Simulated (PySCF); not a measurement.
Electron correlation in C (carbon, neutral)

[He] 2s1 2p3, high-spin 5S determinant (an excited configuration). Calculation: PySCF 2.14, in aug-cc-pVQZ; the non-relativistic Hamiltonian (point nucleus). Frozen: 1s2; 4 electrons correlated.

```tsv
level	correlation energy (mhartree)
CCSD	-35.45
(T)	-0.40
CCSD(T)	-35.85
```

Diagnostics: T1 = 0.0043, D1 = 0.0069, largest double amplitude 0.025.

Cost of the coupled-cluster step: roughly 7 core-seconds, for 4 correlated electrons.

Iterations:

```
CC2 = 0
CCSD nocc = (np.int64(4), np.int64(0)), nmo = (79, 79)
frozen orbitals [[0], [0]]
max_cycle = 100
direct = 0
conv_tol = 1e-08
conv_tol_normt = 1e-06
diis_space = 8
diis_start_cycle = 0
Init t2, MP2 energy = -0.0287324344268009
Init E_corr(UCCSD) = -0.0287324344398968
cycle = 1  E_corr(UCCSD) = -0.0339388999233036  dE = -0.00520646548  norm(t1,t2) = 0.0208337
cycle = 2  E_corr(UCCSD) = -0.0350700736858666  dE = -0.00113117376  norm(t1,t2) = 0.00618614
cycle = 3  E_corr(UCCSD) = -0.0354835758131641  dE = -0.000413502127  norm(t1,t2) = 0.00231656
cycle = 4  E_corr(UCCSD) = -0.0354515313872799  dE = 3.20444259e-05  norm(t1,t2) = 0.000392197
cycle = 5  E_corr(UCCSD) = -0.0354518007154676  dE = -2.69328188e-07  norm(t1,t2) = 3.64015e-05
cycle = 6  E_corr(UCCSD) = -0.0354517527422158  dE = 4.79732519e-08  norm(t1,t2) = 4.01757e-06
cycle = 7  E_corr(UCCSD) = -0.0354517742503389  dE = -2.15081232e-08  norm(t1,t2) = 3.67469e-07
cycle = 8  E_corr(UCCSD) = -0.0354517720292083  dE = 2.22113062e-09  norm(t1,t2) = 5.18783e-08
UCCSD converged
E(UCCSD) = -37.63418668127967  E_corr = -0.03545177202920829
UCCSD(T) correction = -0.00040391007630061
```
